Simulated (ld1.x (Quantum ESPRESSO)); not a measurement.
**Transferability test, ultrasoft potential for Rh**

```
Element                 : rhodium (Rh)
Generator               : ld1.x (Quantum ESPRESSO) 7.5
Type                    : ultrasoft
Functional              : PBE
Relativity              : scalar-relativistic
Frozen core             : [Ar] 3d10
Valence charge          : 17
Reference configuration : 4s2 4p6 4d7 5s0 5p0 (charge +2)
Partial waves           : 4s (bound): rcut 1.55, rcutus 1.85 bohr; 5s (bound, empty): rcut 1.55, rcutus 1.85 bohr; 4p (bound): rcut 1.40, rcutus 1.65 bohr; 5p (bound, empty): rcut 1.40, rcutus 1.65 bohr; 4d (bound): rcut 1.50, rcutus 2.00 bohr; 4d channel at -1.2 Ry: rcut 1.50, rcutus 2.00 bohr
Local potential         : all-electron potential smoothed inside 1.50 bohr (lloc = -1)
Core correction         : a·sin(br)/r model core, default radius (core density twice the valence density)
Augmentation charge     : built from norm-conserving waves at rcut, not smoothed further
```

Energies are relative to the spin-unpolarised reference configuration 4s2 4p6 4d7 5s0 5p0; without spin polarisation the order of configurations can differ from experiment. Not all tests gave a result: 1 of 7 tests not solved or not reliable. Left out of the table: 4s2 4p6 4d7 5s1 5p1 (solver errors, printed error -6.8 eV).

Its overlap operator is not positive definite in a basis up to 400 Ry (lowest eigenvalue s -0.05), so the file is unfit for use: the generalised eigenproblem breaks down once the basis is large enough, and its test numbers describe a broken file.

| valence configuration | charge | ΔE all-electron (eV) | error AE − PS (meV) |
| --- | --- | --- | --- |
| 4s2 4p6 4d8 5s1 5p0 | 0 | -26.971 | -4051 |
| 4s2 4p6 4d8 5s0 5p0 | +1 | -19.511 | -2582 |
| 4s2 4p6 4d6 5s0 5p0 | +3 | 32.505 | +3659 |
| 4s2 4p6 4d7 5s2 5p0 | 0 | -24.492 | -4366 |
| 4s2 4p6 4d9 5s0 5p0 | 0 | -27.881 | -3946 |
| 4s2 4p6 4d5 5s0 5p0 | +4 | 79.451 | +8260 |

Levels in the configuration 4s2 4p6 4d7 5s2 5p0:

```json
{"level": "4s", "all-electron (eV)": "-86.105", "pseudo (eV)": "-83.545"}
{"level": "4p", "all-electron (eV)": "-53.875", "pseudo (eV)": "-52.017"}
{"level": "4d", "all-electron (eV)": "-8.680", "pseudo (eV)": "-8.194"}
{"level": "5s", "all-electron (eV)": "-5.318", "pseudo (eV)": "-4.325"}
```

These tests converged, but a pseudo level misses the all-electron one widely, so the file describes the atom poorly there or has found another state: 4s2 4p6 4d8 5s0 5p0: empty 5s by 2.1 eV; 4s2 4p6 4d6 5s0 5p0: 4d by 4.2 eV; 4s2 4p6 4d5 5s0 5p0: 4d by 5.0 eV (a node warning on the way).

A Bessel basis up to 400 Ry misses an occupied level by 1.69 Ry, so cutoffs and ghosts were not judged.  The potential misses its own reference levels by up to 5.5 eV, so it is not fit for use.

Cost: the run behind this took 2.2 s of wall time on one thread (processor not recorded).
